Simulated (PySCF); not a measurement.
Compound: Ti(C5H4Me)Me3, C₉H₁₆Ti (singlet state).
SMILES: `C[c-]12->[Ti+]345([CH3])([CH3])([CH3])<-[cH]([cH]->3[cH]->41)[cH]->52`

The closed-shell ground state was solved at several levels (PySCF, density fitting, gas phase, non-relativistic). Geometry: PBE0-D3(BJ)/def2-SVP; no solvent, vibrations or thermal averaging.

```
                          level  basis functions  total energy (Eh)  HOMO (eV)  LUMO (eV)  gap (eV)  dipole (D)
  PBE/pcSseg-1 (pcSseg-2 on Ti)              306         -1201.3349      -5.84      -2.34      3.50        1.16
B3LYP/pcSseg-1 (pcSseg-2 on Ti)              306         -1202.0564      -6.78      -1.50      5.28        1.24
                 PBE0/def2-SVPD              342         -1201.0831      -7.02      -1.24      5.78        1.32
```

(1) Estimate the row for PBE0/pcSseg-1 (pcSseg-2 on Ti), a basis of 306 functions; the other rows only guide the guess.

(2) Over all these levels, which gives the widest orbital gap and which the narrowest?

(3) In the pcSseg-1 (pcSseg-2 on Ti) basis, how does the gap go with the fixed share of exact exchange?

(4) How far do the dipole and the HOMO energy spread over the levels?

Answers

(1) Total energy -1201.3899 Eh, HOMO -7.03 eV, LUMO -1.23 eV, gap 5.80 eV, dipole 1.24 D.

(2) PBE0/pcSseg-1 (pcSseg-2 on Ti) (global hybrid, 25 % exact exchange) has the widest, 5.80 eV, and PBE/pcSseg-1 (pcSseg-2 on Ti) (GGA) the narrowest, 3.50 eV. The two share the basis. From the narrowest to the widest the HOMO moves by -1.19 eV and the LUMO by +1.11 eV.

(3) PBE (0 %) 3.50 eV; B3LYP (20 %) 5.28 eV; PBE0 (25 %) 5.80 eV. Each rise in the share widens the gap here.

(4) The dipole runs from 1.16 to 1.32 D (mean 1.24 D) and the HOMO from -7.03 to -5.84 eV.

Wall times with 26 atoms in the input: B3LYP/pcSseg-1 Ti:pcSseg-2 NMR shielding, 2 min; PBE/pcSseg-1 Ti:pcSseg-2 NMR shielding, 2.6 min; PBE0/pcSseg-1 Ti:pcSseg-2 NMR shielding, 2.8 min; TDDFT PBE0/def2-SVPD, 3.9 min. They ran on 2 threads of AMD EPYC 7571. The times give a sense of scale, and aren't a controlled comparison. The hosts were shared with other jobs, which can slow a run.
